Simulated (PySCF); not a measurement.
The same groups moved round the core (quinoline methyl). All species are isolated molecules in the gas phase. Strings in code marks are SMILES.

These are PBE-D3(BJ)/def2-TZVP // B3LYP-D3(BJ)/def2-SVP run with PySCF values and carry that method's errors. All candidates: neutral, multiplicity 1. Excitations are Tamm–Dancoff values on a coarser integration grid. The basis has no diffuse functions, so Rydberg states are missing or too high.

```
Property              Result
-------------------  -------
S1 excitation (TDA)  3.62 eV
dipole moment         1.67 D
HOMO–LUMO gap        3.47 eV
```

### Question
Which member has these values?
(A) `Cc1ccnc2ccccc12`
(B) `Cc1cnc2ccccc2c1`
(C) `Cc1ccc2ccccc2n1`

### Answer
C, `Cc1ccc2ccccc2n1`. The others give `Cc1cnc2ccccc2c1`: 3.63 eV, 2.12 D, 3.46 eV; `Cc1ccnc2ccccc12`: 3.56 eV, 2.47 D, 3.41 eV
